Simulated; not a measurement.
Reactions of CH9NOSi2, SMILES `C[SiH](N)[SiH2]O`.

Isolated molecules relaxed with PBE0-D4/def2-TZVP; ΔE leaves out vibrations. CBS: MP2 limit from def2 TZ/QZ plus the TZ coupled-cluster correction, frozen cores. This one scheme is used for every species. DFT in def2-TZVPP. For Br outer-core shells are correlated without core-valence functions, which leaves a few kJ/mol of doubt a bond. Scalar relativity is left out up to krypton. Each species was taken in one conformer, which may not be the lowest.

```tsv
reaction	PBE-D4 (kcal/mol)	ωB97M-V (kcal/mol)	PBE0-D4 (kcal/mol)	B2PLYP (kcal/mol)	CCSD(T)/CBS(def2) (kcal/mol)
`C[SiH](N)[SiH2]O` + H₂O → `C[SiH](O)[SiH2]O` + NH₃	-9.5	-10.7	-9.7	-11.7	-10.3
`C[SiH](N)[SiH2]O` + H₂O → `C[SiH](N)O` + silanol	-23.1	-30.4	-25.2	-31.5	-29.1
`C[SiH](N)[SiH2]O` + `BN` → `BN[SiH2]O` + `C[SiH2]N`	-10.6	-17.2	-12.8	-17.8	-17.3
`C[SiH](N)[SiH2]O` + `FBBr` → `O[SiH2]B(F)Br` + `C[SiH2]N`	3.8	2.2	3.5	1.9	2.2
`C[SiH](N)[SiH2]O` + CH₃OH → `CO[SiH](C)N` + silanol	-23.4	-30.8	-25.5	-31.3	-30.0
`C[SiH](N)[SiH2]O` + `OC=S` → `O[SiH2]OC=S` + `C[SiH2]N`	-20.5	-27.9	-22.9	-29.3	-27.9
`C[SiH](N)[SiH2]O` + H–F → `C[SiH](F)[SiH2]O` + NH₃	-19.1	-20.6	-19.2	-22.2	-20.1
`C[SiH](N)[SiH2]O` + NH₃ → `C[SiH](N)[SiH2]N` + H₂O	9.6	9.9	9.2	10.4	9.1
`C[SiH](N)[SiH2]O` → `C[Si]N` + silanol	37.1	33.1	39.2	31.9	34.7
`C[SiH](N)[SiH2]O` → `CO[SiH2][SiH2]N`	23.8	23.9	23.9	22.7	24.1
```

Largest T1 diagnostic: 0.018, for `OC=S`.

Wall times of runs on species here (2 to 15 atoms): PBE-D4/def2-TZVPP single point (20 runs), 0.2 to 7 s each on 2 to 4 threads, plus one NVIDIA H100 GPU for 2 of the runs; PBE0-D4/def2-TZVP vibrational analysis (16 runs), 0.8 s to 11 min each on 2 to 4 threads. They ran on various AMD EPYC, Arm Neoverse and Intel Xeon processors (where recorded). Some hosts and some GPUs were shared with other jobs. The program was a development build.
